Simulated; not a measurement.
Results of a calculation; reference values are marked as such.
Correlation energies from several functionals, in hartree. Species: Te+ [Kr] 4d10 5s2 5p3; Pb20+ [Kr] 4d10 4f14 5s2; Fr [Rn] 7s1; Cd+ [Kr] 4d10 5s1. Code: a radial shooting solver on a logarithmic mesh with Libxc functionals. Model: non-relativistic Kohn-Sham, exchange-only PBE, spin-polarised, spherical densities, point nucleus. Every spin shell is full or empty, so the densities are truly spherical. Functionals are evaluated on that one density, not self-consistently.

| functional | Te+ | Pb20+ | Fr | Cd+ |
|---|---|---|---|---|
| PW92 | -4.8942 | -7.1894 | -9.0754 | -4.5050 |
| VWN5 | -4.9160 | -7.2174 | -9.1113 | -4.5250 |
| PZ | -4.8910 | -7.2031 | -9.0861 | -4.5024 |
| Chachiyo | -4.8293 | -7.1277 | -8.9789 | -4.4449 |
| PBE | -2.7323 | -4.0404 | -5.3656 | -2.5071 |
| PBEsol | -3.0920 | -4.5314 | -6.0012 | -2.8374 |
| LYP | -2.5803 | -3.5592 | -4.7023 | -2.3914 |
| PW91 | -2.9535 | -4.3829 | -5.7531 | -2.7091 |
| AM05 | -4.5641 | -6.7794 | -8.5615 | -4.1951 |
| TPSS | -2.7329 | -4.0413 | -5.3617 | -2.5078 |
| SCAN | -2.7291 | -4.0601 | -5.3960 | -2.5038 |
| r2SCAN | -2.7463 | -4.0638 | -5.4165 | -2.5177 |
| B95 | -3.3338 | -5.2258 | -6.6720 | -3.0478 |
| Tao-Mo | -2.6396 | -3.9573 | -5.2463 | -2.4209 |

Cost: 4 timed runs behind this took 0.31 to 0.43 s of wall time each, on one thread (processor not recorded).
